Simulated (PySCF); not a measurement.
C2F3O, doublet (typed; the unrestricted solution is spin-contaminated), at a GFN2-xTB geometry; PySCF with MP2/STO-3G.

This input is right and runs as meant.

PySCF was given this input:
```python
from pyscf import gto, scf, mp

mol = gto.M(
    atom='''
O     2.11266698   -0.03819987   -0.03852455
C     1.08986429   -0.50654037    0.29602905
C    -0.34111089   -0.01722593    0.02420795
F    -0.38109944    1.16630353   -0.60493613
F    -1.01273776    0.11577451    1.16522583
F    -0.98325794   -0.89894506   -0.73953699
''',
    basis='sto-3g',
    spin=1,
    verbose=4,
)

mf = scf.UHF(mol)
mf.kernel()

pt = mp.MP2(mf)
pt.kernel()
print('E(MP2) = %.10f' % pt.e_tot)
```

It converges to -442.88438 Eh.

Edit:
```diff
     spin=1,
+    charge=1,
 )
```

What happens when this is run?

The charge was typed as 1. The program stops before any SCF cycle: `RuntimeError: Electron number 46 and spin 1 are not consistent`.

Edit:
```diff
 ''',
-    basis='sto-3g',
+    basis='sto-g3',
     spin=1,
```

What does the program do after this edit?

The basis name is misspelt as sto-g3. The program stops before any SCF cycle: `pyscf.lib.exceptions.BasisNotFoundError: sto-g3`.

Edit:
```diff
     atom='''
-O     2.11266698   -0.03819987   -0.03852455
-C     1.08986429   -0.50654037    0.29602905
-C    -0.34111089   -0.01722593    0.02420795
-F    -0.38109944    1.16630353   -0.60493613
-F    -1.01273776    0.11577451    1.16522583
-F    -0.98325794   -0.89894506   -0.73953699
+O     3.99236198   -0.07218729   -0.07280085
+C     2.05954502   -0.95722257    0.55941383
+C    -0.64460616   -0.03255229    0.04574640
+F    -0.72017357    2.20399425   -1.14316361
+F    -1.91379700    0.21878212    2.20195769
+F    -1.85808822   -1.69875996   -1.39752237
 ''',
```

What happens when this is run?

Coordinates in bohr were typed where the program reads ångström. The run doesn't converge: `SCF not converged.`.

Edit:
```diff
     basis='sto-3g',
-    spin=1,
 )
```

What happens when this is run?

spin was left out for an open shell. The program stops before any SCF cycle: `RuntimeError: Electron number 47 and spin 0 are not consistent`.
